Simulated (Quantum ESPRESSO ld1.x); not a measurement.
Values are calculated unless marked as measured or tabulated.
Tb11+, 54 electrons, occupied as [Kr] 4d10 4f6 5s2.

Code: ld1.x of Quantum ESPRESSO 7.5. Model: Dirac Kohn-Sham, revPBE, spin-unpolarised, spherical densities, point nucleus; open shells are shared between the two j in proportion to 2j + 1; speed of light set to 205.554 atomic units (1.5 times the physical value, a model run).

Energy parts (hartree):
total: -11398.31
kinetic: 11822.72
electron-nucleus: -27062.91
Hartree: 4085.56
exchange-correlation: -243.69

Orbitals (lengths in bohr, moments of r in powers of bohr):
orbital     occ.  eigenvalue (hartree)      <r^2>      <r>   <1/r>
1s1/2          2            -1842.8106  0.0006856  0.02255   67.91
2s1/2          2             -305.1197    0.01079  0.09566   15.98
2p1/2          2             -290.6355   0.007938  0.08058   15.99
2p3/2          4             -279.4266   0.008482  0.08356   15.17
3s1/2          2              -73.2342    0.07045   0.2484   5.956
3p1/2          2              -66.8382    0.06572   0.2381   5.886
3p3/2          4              -64.5367    0.06877   0.2437   5.678
3d3/2          4              -53.0100    0.05474   0.2159   5.570
3d5/2          6              -52.4625    0.05560   0.2177   5.512
4s1/2          2              -20.0808     0.3494   0.5569   2.540
4p1/2          2              -17.5529     0.3656   0.5675   2.445
4p3/2          4              -17.0320     0.3812   0.5797   2.375
4d3/2          4              -12.6537     0.4230   0.6056   2.180
4d5/2          6              -12.5482     0.4287   0.6098   2.161
5s1/2          2               -7.6435      1.556    1.183   1.138
4f5/2    2.57143               -7.1508     0.5574   0.6823   1.791
4f7/2    3.42857               -7.1325     0.5608   0.6845   1.785
5p1/2          0               -6.7792      1.745    1.251   1.068
5p3/2          0               -6.6612      1.803    1.272   1.047
6s1/2          0               -4.0992      4.883    2.098  0.6437

The highest occupied level is 4f7/2 at -194.09 eV. The density falls to 0.001 e/bohr^3 at r = 2.29 bohr.

Run time: the calculation behind this took 0.86 s on one thread (processor not recorded).
